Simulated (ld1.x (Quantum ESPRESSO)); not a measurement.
## Building the PAW potential for Ac (Z = 89) (PBE, scalar-relativistic).

```json
{"Element": "actinium (Ac)", "Generator": "ld1.x (Quantum ESPRESSO) 7.5", "Type": "PAW", "Functional": "PBE", "Relativity": "scalar-relativistic", "Frozen core": "[Xe] 4f14 5d10", "Valence charge": "11", "Reference configuration": "6s2 6p6 6d1 7s2 7p0", "Partial waves": "6s (bound): rcut 2.30, rcutus 3.00 bohr; 7s (bound): rcut 2.30, rcutus 3.00 bohr; 6p (bound): rcut 3.15, rcutus 3.50 bohr; 7p (bound, empty): rcut 3.15, rcutus 3.50 bohr; 6d (bound): rcut 3.50, rcutus 3.75 bohr; 6d channel at 1.1 Ry: rcut 3.50, rcutus 3.75 bohr; 5f channel at 0.3 Ry: rcut 3.10, rcutus 3.35 bohr; 5f channel at 1.5 Ry: rcut 3.10, rcutus 3.35 bohr", "Local potential": "all-electron potential smoothed inside 3.00 bohr (lloc = -1)", "Core correction": "Bessel-smoothed model core, default radius (core density twice the valence density)", "Augmentation charge": "BESSEL, radius 2.25 bohr"}
```

All-electron outer shells of the reference configuration (PBE, scalar-relativistic, ld1.x):

| shell | level (eV) | outermost node (bohr) | outermost maximum (bohr) |
| --- | --- | --- | --- |
| 5p | -175.13 | 0.43 | 0.75 |
| 5d | -80.13 | 0.45 | 0.86 |
| 6s | -40.59 | 0.84 | 1.45 |
| 6p | -20.12 | 0.95 | 1.75 |
| 7s | -3.94 | 1.90 | 3.76 |
| 6d | -2.25 | 1.17 | 2.65 |
| 7p | -1.18 | 2.40 | 5.20 |

(1) Is the overlap operator S = 1 + Σ q|β⟩⟨β| positive definite (Bessel basis up to 400 Ry)?

Answers

(1) No: its lowest eigenvalue is -0.288, in the p channel, so the generalised eigenproblem breaks down once the basis is large enough.

Its largest configuration-test error is +8.4 meV (6s2 6p6 6d1 7s0 7p0). Test run stopped at test 3 of 7 (negative rho).

The ghost test of this file was not conclusive. Its overlap operator is not positive definite in a basis up to 400 Ry (lowest eigenvalue p -0.29, d -0.09), so the file is unfit for use: the generalised eigenproblem breaks down once the basis is large enough, and its test numbers describe a broken file.

Timing: the calculation behind this needed 2.7 s (wall time) on one thread (processor not recorded).
